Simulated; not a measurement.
Lr4+, 99 electrons, occupied as [Rn] 5f13. Calculated with a radial shooting solver on a logarithmic mesh with Libxc functionals: non-relativistic Kohn-Sham, LDA (Slater exchange, Perdew-Wang correlation), spin-unpolarised, spherical densities, point nucleus; relativity is left out, which matters for an element this heavy.

Normalised radial functions P(r) = r R(r), r in bohr:

r	5s	6p
0.001354	0.1118	0.0020
0.001564	0.1262	0.0026
0.001806	0.1420	0.0034
0.002103	0.1600	0.0046
0.002428	0.1783	0.0060
0.002804	0.1974	0.0079
0.003265	0.2180	0.0104
0.00377	0.2374	0.0135
0.004354	0.2558	0.0175
0.005029	0.2721	0.0225
0.005854	0.2854	0.0292
0.006761	0.2924	0.0371
0.007808	0.2919	0.0468
0.009017	0.2814	0.0584
0.0105	0.2567	0.0730
0.01212	0.2178	0.0891
0.014	0.1617	0.1069
0.01617	0.0876	0.1260
0.01882	-0.0092	0.1463
0.02174	-0.1148	0.1638
0.02511	-0.2266	0.1770
0.02923	-0.3389	0.1827
0.03376	-0.4237	0.1764
0.03898	-0.4687	0.1548
0.04502	-0.4551	0.1150
0.05241	-0.3614	0.0523
0.06053	-0.1938	-0.0236
0.0699	0.0366	-0.1074
0.08073	0.2940	-0.1854
0.09398	0.5323	-0.2413
0.1085	0.6551	-0.2492
0.1254	0.6165	-0.1990
0.1459	0.3728	-0.0820
0.1685	-0.0162	0.0706
0.1946	-0.4589	0.2249
0.2248	-0.8115	0.3305
0.2617	-0.9293	0.3383
0.3022	-0.7167	0.2251
0.349	-0.2155	0.0135
0.4031	0.4395	-0.2355
0.4692	1.0832	-0.4445
0.5419	1.4662	-0.5087
0.6259	1.5467	-0.4028
0.7228	1.3609	-0.1446
0.8415	1.0038	0.2199
0.9718	0.6467	0.5612
1.122	0.3596	0.8203
1.307	0.1638	0.9549
1.509	0.0656	0.9441
1.743	0.0219	0.8250
2.012	0.0060	0.6428
2.343	0.0012	0.4354
2.706	0.0002	0.2648
3.125	0.0000	0.1404
3.609	0.0000	0.0638
4.201	0.0000	0.0230
4.852	0.0000	0.0071

5s: eigenvalue -387.43 eV, 4 radial nodes at r = 0.0186, 0.0684, 0.168, 0.367 bohr, <r> = 0.632 bohr, 90 % of the charge inside 0.889 bohr. 6p: eigenvalue -66.003 eV, 4 radial nodes at r = 0.0580, 0.158, 0.352, 0.770 bohr, <r> = 1.54 bohr, 90 % of the charge inside 2.20 bohr.

The calculation behind this needed 0.13 s of wall time on one thread (processor not recorded).
